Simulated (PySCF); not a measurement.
Input and output of a TDDFT job on 2-ethylthiophene, `CCc1cccs1`.

Method: TDDFT CAM-B3LYP/def2-SVPD, vertical, gas phase, core orbitals frozen in the response in PySCF.

Input of the driver that calls PySCF (job settings, then Cartesian coordinates in Å):

```
{"job": {"kind": "uv", "xc": "CAM-B3LYP", "basis": "def2-SVPD", "nstates": 8, "ntriplets": 3}, "charge": 0, "multiplicity": 1}
C     -2.2384     0.3908     0.0761
C     -1.2565    -0.5963    -0.5582
C      0.1561    -0.2080    -0.2844
C      1.0453    -0.7846     0.5661
C      2.2968    -0.1260     0.5998
C      2.3408     0.9476    -0.2251
S      0.8554     1.1769    -1.0628
H     -3.2630     0.0859    -0.1227
H     -2.0856     1.3867    -0.3332
H     -2.0896     0.4327     1.1527
H     -1.4282    -0.6260    -1.6374
H     -1.4294    -1.5971    -0.1562
H      0.8183    -1.6580     1.1516
H      3.1219    -0.4427     1.2128
H      3.1517     1.6260    -0.4010
```

The self-consistent field part of the output:

```
coarse grid: 13104 points
cycle   1  E = -631.1094537847  dE =  1.269e+00  |g| = 2.989e-01  |ddm| = 7.491e+00
cycle   2  E = -631.1216545169  dE = -1.220e-02  |g| = 2.493e-01  |ddm| = 1.396e+00
cycle   3  E = -631.1367545738  dE = -1.510e-02  |g| = 5.926e-02  |ddm| = 6.664e-01
cycle   4  E = -631.1376178233  dE = -8.632e-04  |g| = 2.661e-02  |ddm| = 2.004e-01
cycle   5  E = -631.1378122681  dE = -1.944e-04  |g| = 4.066e-03  |ddm| = 7.287e-02
cycle   6  E = -631.1378169935  dE = -4.725e-06  |g| = 1.458e-03  |ddm| = 1.292e-02
final grid: 121976 points
cycle   7  E = -631.2244397030  dE = -3.291e-05  |g| = 4.106e-03  |ddm| = 9.856e-02
cycle   8  E = -631.2244387867  dE =  9.163e-07  |g| = 4.554e-03  |ddm| = 1.783e-02
cycle   9  E = -631.2244442568  dE = -5.470e-06  |g| = 6.047e-04  |ddm| = 1.037e-02
cycle  10  E = -631.2244443440  dE = -8.726e-08  |g| = 1.992e-04  |ddm| = 1.603e-03
cycle  11  E = -631.2244443544  dE = -1.038e-08  |g| = 5.237e-05  |ddm| = 5.231e-04
cycle  12  E = -631.2244443552  dE = -7.900e-10  |g| = 1.355e-05  |ddm| = 1.900e-04
converged SCF energy = -631.2244443552
```

Task: What follows in the output?

Result: 
```
Static polarisability (au): isotropic 85.861, principal 62.866 90.573 104.145

Singlet excitations
state   eV       nm        f      main configurations
  1   5.6077    221.1   0.12484   H->L 0.94
  2   5.9359    208.9   0.08727   H-1->L 0.84
  3   6.0455    205.1   0.00268   H->L+2 0.76
  4   6.3052    196.6   0.00107   H-1->L+2 0.70, H-1->L+10 0.08
  5   6.4725    191.6   0.00096   H->L+1 0.78, H->L+3 0.08
  6   6.9664    178.0   0.00130   H-1->L+1 0.65, H->L+5 0.12
  7   7.0647    175.5   0.01620   H->L+3 0.30, H->L+5 0.26, H->L+6 0.12
  8   7.2709    170.5   0.01913   H->L+3 0.43, H->L+5 0.25, H-1->L+1 0.08

Triplet excitations (Tamm-Dancoff, eV): 3.6983 4.6877 5.7904
```

The SCF starts on a coarse grid; the energy jumps when the final grid takes over, and dE counts afresh there. The run used 211 basis functions and 12 SCF iterations for the ground state.

Hardware: one thread of an Arm Neoverse V1, on a shared host. Cost: 44 s wall.

Task: What transition dipole does the oscillator strength of state 1, the strongest, imply?

Result: From f = (2/3)·ΔE·|μ|² in atomic units, ΔE = 0.2061 Eh and f = 0.1248 give |μ| = 0.95 au (2.42 D).

One conformer (not necessarily the lowest) at the GFN2-xTB geometry, without solvent, vibrations or thermal averaging.
